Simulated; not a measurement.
Steps of a relaxation of C2H7Al2NO with RKS PBE-D4/def2-SVP.

```sh
$ dft run in.yaml --threads 4 --pin off --events-out ev --progress --plain --max-ram 10444MiB
```

```yaml
crystal:
  periodic: [false, false, false]
  atoms:
    - {symbol: Al, position_ang: [-0.196900, -2.073900, 0.977800]}
    - {symbol: N, position_ang: [-0.900200, -0.221900, 0.937800]}
    - {symbol: C, position_ang: [-0.117100, 0.607100, 0.032900]}
    - {symbol: Al, position_ang: [-0.278100, 0.569500, -1.952200]}
    - {symbol: C, position_ang: [1.111000, 1.212900, 0.658000]}
    - {symbol: O, position_ang: [-0.086800, 1.955600, 0.497900]}
    - {symbol: H, position_ang: [1.060200, -2.424900, 0.100000]}
    - {symbol: H, position_ang: [-0.949500, -3.114000, 1.844200]}
    - {symbol: H, position_ang: [-1.868800, -0.221800, 0.608400]}
    - {symbol: H, position_ang: [0.676100, 1.319800, -2.883700]}
    - {symbol: H, position_ang: [-1.591800, -0.251500, -2.544000]}
    - {symbol: H, position_ang: [1.922100, 1.587700, 0.005400]}
    - {symbol: H, position_ang: [1.240300, 1.020700, 1.732100]}
basis:
  gaussian: {orbitals: def2-SVP}
hamiltonian: {xc: pbe, dispersion: d4}
relax: {f_tol: 0.03, max_steps: 200}
```

Positions (Å) and forces (eV/Å) along the path, 11 of 24 steps:

```xyz
13
step=1 energy=-18894.1923 eV
Al   -0.197   -2.074    0.978   -0.879    2.192   -0.096
N    -0.900   -0.222    0.938    1.468   -2.432   -0.755
C    -0.117    0.607    0.033   -0.065   -0.570    0.480
Al   -0.278    0.570   -1.952   -1.190   -0.750    0.518
C     1.111    1.213    0.658   -0.715    0.306   -0.297
O    -0.087    1.956    0.498   -0.358    1.434   -0.334
H     1.060   -2.425    0.100    0.367    0.033   -0.127
H    -0.950   -3.114    1.844   -0.322   -0.403    0.378
H    -1.869   -0.222    0.608   -0.465    0.070    0.220
H     0.676    1.320   -2.884    0.683    0.494   -0.560
H    -1.592   -0.252   -2.544    0.447    0.257    0.162
H     1.922    1.588    0.005    0.369   -0.286    0.329
H     1.240    1.021    1.732    0.662   -0.345    0.081
13
step=2 energy=-18894.6094 eV
Al   -0.225   -2.082    0.976   -0.229    1.249    0.046
N    -0.846   -0.297    0.900   -0.119   -1.087   -0.863
C    -0.149    0.631    0.016    0.115   -0.712    0.252
Al   -0.316    0.596   -1.964   -0.256   -0.174    0.187
C     1.078    1.239    0.632   -0.498    0.025   -0.215
O    -0.121    1.998    0.477    0.057    0.510    0.245
H     1.122   -2.375    0.166    0.043   -0.019    0.051
H    -1.002   -3.125    1.878   -0.130   -0.075    0.014
H    -1.874   -0.237    0.725    0.467    0.088    0.386
H     0.716    1.360   -2.887    0.178    0.134   -0.111
H    -1.556   -0.228   -2.580    0.043    0.032   -0.007
H     1.926    1.550   -0.009    0.089   -0.034    0.204
H     1.266    0.937    1.683    0.240    0.064   -0.190
13
step=4 energy=-18894.8371 eV
Al   -0.194   -2.080    1.105    0.140   -0.237   -0.035
N    -0.809   -0.432    0.743   -1.071    0.464   -0.161
C    -0.159    0.590   -0.045   -0.029   -0.225    0.133
Al   -0.370    0.679   -2.016    0.104    0.051    0.005
C     1.059    1.210    0.561   -0.052   -0.019    0.015
O    -0.163    1.936    0.546    0.114   -0.044    0.057
H     1.262   -2.395    0.501   -0.064   -0.003    0.149
H    -1.153   -3.111    1.870    0.057    0.103   -0.040
H    -1.842   -0.240    0.835    0.987   -0.153   -0.047
H     0.714    1.508   -2.870   -0.090   -0.030    0.054
H    -1.573   -0.123   -2.698   -0.054    0.007   -0.053
H     1.881    1.597   -0.075   -0.032    0.024    0.030
H     1.368    0.825    1.557   -0.011    0.062   -0.107
13
step=6 energy=-18894.9024 eV
Al   -0.164   -2.075    1.184    0.085    0.140    0.014
N    -0.822   -0.480    0.637    0.110   -0.064   -0.066
C    -0.146    0.558   -0.090   -0.066   -0.056   -0.024
Al   -0.415    0.769   -2.049   -0.031   -0.011    0.049
C     1.079    1.137    0.537   -0.045   -0.091   -0.032
O    -0.127    1.876    0.579   -0.038    0.027    0.014
H     1.387   -2.349    0.869   -0.113    0.011    0.059
H    -1.179   -3.066    1.911   -0.005   -0.011   -0.032
H    -1.837   -0.318    0.659    0.009   -0.023   -0.004
H     0.617    1.639   -2.909    0.004    0.016    0.028
H    -1.663    0.024   -2.729   -0.004    0.038   -0.008
H     1.894    1.562   -0.083    0.041   -0.037    0.013
H     1.397    0.689    1.500    0.053    0.060   -0.012
13
step=7 energy=-18894.9243 eV
Al   -0.137   -2.050    1.264   -0.033    0.113   -0.111
N    -0.819   -0.507    0.593    0.118   -0.120    0.034
C    -0.142    0.538   -0.117   -0.028   -0.081    0.026
Al   -0.443    0.799   -2.065   -0.012    0.095    0.075
C     1.088    1.099    0.514   -0.034   -0.083   -0.040
O    -0.109    1.850    0.574   -0.047    0.024   -0.028
H     1.434   -2.313    1.054   -0.124    0.049    0.075
H    -1.192   -3.067    1.903    0.043    0.034   -0.001
H    -1.838   -0.373    0.572    0.032   -0.060   -0.008
H     0.584    1.709   -2.892   -0.001   -0.022    0.008
H    -1.724    0.118   -2.754    0.023    0.023    0.013
H     1.906    1.520   -0.104    0.036   -0.019    0.002
H     1.412    0.642    1.472    0.028    0.047   -0.043
13
step=10 energy=-18895.0094 eV
Al   -0.108   -2.017    1.463    0.036    0.038   -0.121
N    -0.783   -0.660    0.467   -0.025   -0.054    0.121
C    -0.126    0.402   -0.202    0.031   -0.160   -0.218
Al   -0.505    0.972   -2.064   -0.054    0.004    0.113
C     1.093    0.990    0.407   -0.034    0.043   -0.076
O    -0.113    1.744    0.497   -0.010    0.059   -0.047
H     1.481   -2.148    1.585   -0.061    0.044    0.052
H    -1.176   -3.058    2.022   -0.024   -0.006    0.024
H    -1.793   -0.665    0.268    0.089   -0.018    0.024
H     0.599    1.855   -2.811   -0.003    0.010   -0.003
H    -1.908    0.567   -2.753    0.098    0.074    0.088
H     1.899    1.412   -0.228   -0.015   -0.014   -0.005
H     1.458    0.573    1.365   -0.028   -0.021    0.049
13
step=12 energy=-18895.1411 eV
Al   -0.099   -2.015    1.589    0.067    0.138   -0.258
N    -0.732   -0.784    0.398   -0.078   -0.101    0.147
C    -0.069    0.242   -0.299    0.001   -0.433   -0.301
Al   -0.520    1.102   -2.032   -0.150   -0.039    0.362
C     1.084    0.933    0.326   -0.085   -0.061   -0.128
O    -0.148    1.668    0.312   -0.037    0.313   -0.140
H     1.480   -2.036    1.898   -0.190    0.050    0.019
H    -1.174   -3.078    2.094   -0.002    0.020    0.032
H    -1.722   -0.860    0.108    0.292   -0.035    0.066
H     0.629    1.929   -2.774   -0.009   -0.002    0.009
H    -2.030    0.922   -2.637    0.333    0.107    0.226
H     1.906    1.334   -0.302   -0.035   -0.020    0.027
H     1.417    0.608    1.335   -0.107    0.063   -0.061
13
step=14 energy=-18895.4765 eV
Al   -0.095   -2.006    1.678    0.099    0.145   -0.250
N    -0.688   -0.898    0.336   -0.242    0.020   -0.195
C    -0.010    0.062   -0.409    0.023   -0.738   -0.045
Al   -0.512    1.241   -1.932   -0.223    0.073    0.509
C     1.048    0.884    0.233   -0.329   -0.095   -0.014
O    -0.182    1.636    0.092    0.063    0.508   -0.219
H     1.451   -1.924    2.122   -0.241    0.053   -0.032
H    -1.165   -3.081    2.162   -0.011    0.017    0.034
H    -1.643   -1.064   -0.050    0.596   -0.026    0.228
H     0.673    1.951   -2.738   -0.007   -0.037   -0.035
H    -2.078    1.233   -2.408    0.391    0.033    0.193
H     1.906    1.249   -0.368   -0.013   -0.027    0.012
H     1.316    0.683    1.297   -0.105    0.072   -0.186
13
step=18 energy=-18895.8285 eV
Al   -0.114   -1.914    1.731   -0.052    0.045   -0.086
N    -0.558   -1.110    0.086    0.020   -0.179    0.059
C     0.078   -0.128   -0.561   -0.115    0.362    0.033
Al   -0.562    1.433   -1.754    0.107    0.187    0.158
C     0.991    0.812    0.192   -0.301    0.368   -0.188
O     0.045    1.889   -0.016    0.494   -0.759   -0.103
H     1.253   -1.531    2.463   -0.133   -0.036   -0.091
H    -1.172   -3.012    2.187    0.024    0.017   -0.017
H    -1.370   -1.475   -0.447    0.213    0.040    0.192
H     0.447    1.879   -2.937   -0.086   -0.079    0.071
H    -2.166    1.566   -1.925    0.101   -0.074   -0.009
H     1.998    0.961   -0.284   -0.219    0.031    0.039
H     1.152    0.595    1.278   -0.054    0.076   -0.057
13
step=20 energy=-18895.8542 eV
Al   -0.120   -1.925    1.734    0.030    0.016   -0.024
N    -0.533   -1.126    0.088   -0.179   -0.091   -0.061
C     0.051   -0.114   -0.555    0.129    0.026    0.088
Al   -0.556    1.467   -1.728   -0.052    0.020   -0.199
C     0.976    0.824    0.180    0.130    0.052   -0.043
O     0.082    1.907   -0.028   -0.025    0.036    0.047
H     1.228   -1.525    2.476   -0.058   -0.021   -0.019
H    -1.177   -3.030    2.168    0.000    0.001   -0.012
H    -1.338   -1.512   -0.436    0.115    0.036    0.112
H     0.442    1.846   -2.941   -0.061   -0.027    0.080
H    -2.155    1.583   -1.905    0.029    0.006    0.008
H     1.979    0.944   -0.306   -0.054   -0.022    0.026
H     1.143    0.628    1.268   -0.004   -0.033   -0.003
13
step=24 energy=-18895.8600 eV
Al   -0.135   -1.933    1.738   -0.005    0.002    0.002
N    -0.532   -1.108    0.108    0.014    0.009    0.002
C     0.070   -0.109   -0.548   -0.009    0.009    0.000
Al   -0.566    1.452   -1.735   -0.003   -0.009   -0.001
C     1.005    0.831    0.168    0.000    0.003    0.001
O     0.075    1.890   -0.025    0.008   -0.008    0.007
H     1.175   -1.519    2.528   -0.002    0.001    0.000
H    -1.178   -3.070    2.118   -0.001    0.001   -0.008
H    -1.341   -1.485   -0.408    0.001    0.003    0.000
H     0.428    1.846   -2.935   -0.002   -0.002   -0.004
H    -2.162    1.566   -1.900   -0.002   -0.006    0.003
H     1.989    0.970   -0.343    0.002    0.000    0.003
H     1.195    0.633    1.251   -0.001   -0.004   -0.007
```

Hardware: 4 threads of an Intel Xeon 6975P-C on a shared host. Wall time 23 s, peak host memory 0.2 GiB.
